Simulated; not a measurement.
Results of a calculation; reference values are marked as such.
Cn12+, configuration [Hg] 5f14 6p5 6d1 (not the ground configuration).

Code: a radial shooting solver on a logarithmic mesh with Libxc functionals. Model: scalar-relativistic Kohn-Sham, LDA (Slater exchange, Perdew-Wang correlation), spin-polarised, spherical densities, finite nucleus; open shells are filled with parallel spins first (spin-orbit coupling, left out, can overturn this in heavy ions); Fermi nuclear charge, rms radius 6.07 fm (estimated from 0.836 A^(1/3) + 0.57 fm).

Energy parts (hartree):
total: -46847.4078
kinetic: 61971.1367
electron-nucleus: -124127.4623
Hartree: 15962.1424
exchange-correlation: -653.2246

Orbitals (lengths in bohr, moments of r in powers of bohr; r(max) is where P^2 peaks; r(90%) holds 90 % of the orbital's charge):
orbital  occ.  eigenvalue (hartree)   <1/r>      <r^2>    r(max)  r(90%)
1s up       1             -7063.568   186.9  0.0001408  0.005277  0.0187
1s down     1             -7063.564   186.9  0.0001408  0.005277  0.0187
2s up       1             -1443.578   44.13   0.002047   0.03432  0.0653
2s down     1             -1443.573   44.13   0.002047   0.03432  0.0653
2p up       3             -1087.159   31.37   0.002131   0.03185  0.0685
2p down     3             -1087.153   31.37   0.002131   0.03186  0.0685
3s up       1             -391.9569   15.72    0.01333   0.09940   0.159
3s down     1             -391.9531   15.72    0.01333   0.09940   0.159
3p up       3             -296.8747   12.28    0.01601    0.1080   0.176
3p down     3             -296.8709   12.28    0.01601    0.1080   0.176
3d up       5             -239.0120   11.04    0.01369   0.08949   0.167
3d down     5             -239.0077   11.04    0.01369   0.08949   0.167
4s up       1             -116.8610   6.875    0.05954    0.2204   0.328
4s down     1             -116.8554   6.875    0.05954    0.2204   0.328
4p up       3             -86.08727   5.579    0.07548    0.2468   0.371
4p down     3             -86.08156   5.580    0.07548    0.2468   0.371
4d up       5             -64.08455   4.990    0.08142    0.2496   0.392
4d down     5             -64.07839   4.990    0.08141    0.2496   0.392
4f up       7             -43.63845   4.630    0.07356    0.2101   0.384
4f down     7             -43.63261   4.630    0.07355    0.2101   0.384
5s up       1             -35.47184   3.265     0.2289    0.4386   0.636
5s down     1             -35.46085   3.265     0.2289    0.4387   0.636
5p up       3             -25.18160   2.666     0.3077    0.5028   0.741
5p down     3             -25.17036   2.666     0.3075    0.5028   0.741
5d up       5             -17.15146   2.279     0.3937    0.5529   0.849
5d down     5             -17.13724   2.280     0.3931    0.5529   0.848
5f up       7              -9.78184   1.861     0.5551    0.6097    1.04
5f down     7              -9.75796   1.865     0.5519    0.6092    1.03
6s up       1             -11.99437   1.517     0.9071    0.8640    1.26
6s down     1             -11.94551   1.522     0.9033    0.8625    1.26
6p up       3              -9.01923   1.222      1.300     1.030    1.51
6p down     2              -8.95240   1.225      1.296     1.028    1.51
6d up       1              -6.56594  0.9965      1.882     1.230    1.83
6d down     0              -6.49306  0.9962      1.885     1.228    1.83

The highest occupied level is 6d up at -178.67 eV. The electron density at the nucleus is 4.034e+07 e/bohr^3 (large components only). The density falls to 0.001 e/bohr^3 at r = 2.39 bohr. Summed over all electrons, <r^2> = 26.86 bohr^2, which gives a Langevin (diamagnetic) susceptibility term of -21.3 x 10^-6 cm^3/mol. The spin density at the nucleus is -128.2 e/bohr^3 (1s -14.1, 2s -0.6, 3s 5.2, 4s 2.4, 5s -0.2, 6s -120.9).

Time and hardware: the calculation behind this took 0.26 s (wall time) on one thread (processor not recorded).
